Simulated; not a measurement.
Values are calculated unless marked as measured or tabulated.
The nuclear charge of neutral flerovium is varied continuously with 114 electrons held in [Rn] 5f14 6d10 7s2 7p2 (a fixed model configuration). Code: a radial shooting solver on a logarithmic mesh with Libxc functionals. Model: scalar-relativistic Kohn-Sham, SCAN, spin-polarised, spherical densities, finite nucleus; open shells are filled with parallel spins first (spin-orbit coupling, left out, can overturn this in heavy ions); meta-GGA in the generalised Kohn-Sham scheme; Fermi nuclear charge, rms radius 6.1 fm (estimated from 0.836 A^(1/3) + 0.57 fm). By the Hellmann-Feynman theorem dE/dZ = E(electron-nucleus)/Z, the electronic potential at the nucleus (averaged over a nucleus of fixed radius). The scalar-relativistic energy here is not variational (the density holds large components alone), so the two differ by a part that grows with Z.

| Z | E (hartree) | E(electron-nucleus)/Z (hartree) | HOMO | e(HOMO) (eV) | <r> HOMO (bohr) |
|---|---|---|---|---|---|
| 113.75 | -48942.9508 | -1154.04 | 7p | -2.222 | 3.772 |
| 114 | -49238.2723 | -1159.49 | 7p | -3.790 | 3.546 |
| 114.25 | -49535.0218 | -1164.98 | 7p | -5.511 | 3.366 |
| 114.5 | -49833.2071 | -1170.50 | 7p | -7.360 | 3.218 |
| 114.75 | -50132.8369 | -1176.04 | 7p | -9.319 | 3.095 |
| 115 | -50433.9196 | -1181.63 | 7p | -11.378 | 2.989 |

The central difference of E at Z = 114 is -1184.142 hartree, to compare with the third column; the second derivative is -22.8 hartree.

Time and hardware: 6 timed runs behind this took 0.37 s of wall time each, on one thread (processor not recorded).
